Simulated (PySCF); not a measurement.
N2O, singlet, at the geometry optimised at the base level. Base run: HF/def2-SVP, frequencies in PySCF.

PySCF was given this input:
```python
from pyscf import gto, scf
from pyscf.hessian import thermo

mol = gto.M(
    atom='''
N    -0.00000000   -0.00000000   -1.16602636
N    -0.00000000   -0.00000000   -0.07713563
O     0.00000000    0.00000000    1.08776674
''',
    basis='def2-svp',
    verbose=3,
)

mf = scf.RHF(mol)
mf.kernel()
hess = mf.Hessian().kernel()
freq = thermo.harmonic_analysis(mf.mol, hess)
print('frequencies / cm-1', freq['freq_wavenumber'].round(1))
th = thermo.thermo(mf, freq['freq_au'], 298.15, 101325)
thermo.dump_thermo(mf.mol, th)
```

Variants of this job, named by their change:

```
change                                             lowest frequency (cm⁻¹, imaginary negative)  highest frequency (cm⁻¹)  ZPE (kcal/mol)  G - E (kcal/mol)  S (cal/mol/K)  symmetry number
-------------------------------------------------  -------------------------------------------  ------------------------  --------------  ----------------  -------------  ---------------
base                                                                                       690                      2676            7.88             -5.44           52.1                1
pressure (Pa) = 1000000                                                                    690                      2676            7.88             -4.08           47.6                1
basis, same geometry = cc-pVDZ                                                             693                      2669            7.86             -5.45           52.1                1
basis, same geometry = STO-3G                                                              ___                       ___             ___               ___            ___                1
temperature (K) = 100                                                                      690                      2676            7.88              4.19           43.9                1
rotations projected out = off                                                               -1                      2676            7.88             -5.44           52.1                1
temperature (K) = 600                                                                      690                      2676            7.88            -22.30           59.0                1
geometry = optimised, then displaced by 0.05 Å                                             542                      3063            7.30             -6.21           53.7                1
geometry = the start, not optimised at this level                                          717                      2574            7.90             -5.41           52.1                1
```

Problem. Some entries are withheld; supply them.

Solution. 
- basis, same geometry = STO-3G, lowest frequency (cm⁻¹, imaginary negative): -393
- basis, same geometry = STO-3G, highest frequency (cm⁻¹): 3290
- basis, same geometry = STO-3G, ZPE (kcal/mol): 7.16
- basis, same geometry = STO-3G, G - E (kcal/mol): -6.12
- basis, same geometry = STO-3G, S (cal/mol/K): 51.5

Harmonic values, unscaled, for an ideal gas; the base geometry was optimised at the base level, and rows that don't name a geometry use it. That geometry is not a stationary point in STO-3G, so the imaginary frequency there (the doubly degenerate bend) does not show that N2O is bent at that level. Imaginary modes are left out of ZPE, G and S, so the STO-3G values count only the two stretches, which is why that ZPE is lower. The displaced geometry is not stationary either, and it is bent, so it counts three vibrations instead of four.
